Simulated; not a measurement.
Results of a calculation; reference values are marked as such.
Exchange energies: the exact (Fock) value of the Kohn-Sham orbitals and density-functional approximations, as 100 (|E| - |E exact|)/|E exact|, negative where the magnitude is too small. Species: H 1s1; Ni17+ [Ne] 3s1. Code: a radial shooting solver on a logarithmic mesh with Libxc functionals. Model: non-relativistic Kohn-Sham, exchange-only B88, spin-polarised, spherical densities, point nucleus. Every spin shell is full or empty, so the densities are truly spherical. Functionals are evaluated on that one density, not self-consistently.

| functional | H | Ni17+ |
|---|---|---|
| exact (hartree) | -0.307263 | -44.8275 |
| LDA | -14.01 | -8.03 |
| B88 | -0.44 | -0.16 |
| PBE | -1.62 | -0.76 |
| revPBE | -0.15 | -0.31 |
| PW91 | -1.31 | -0.34 |
| OPTX | -0.25 | +0.05 |
| SOGGA | -6.19 | -3.67 |
| G96 | -0.06 | +0.03 |
| TPSS | +0.24 | +0.02 |
| SCAN | +0.24 | +0.22 |
| r2SCAN | +0.24 | -0.08 |
| Tao-Mo | +0.33 | -0.43 |
| TASK | +0.24 | -2.71 |

Timing: of two timed runs behind this, the shorter took 0.09 s of wall time and the longer 0.15 s, on one thread (processor not recorded).
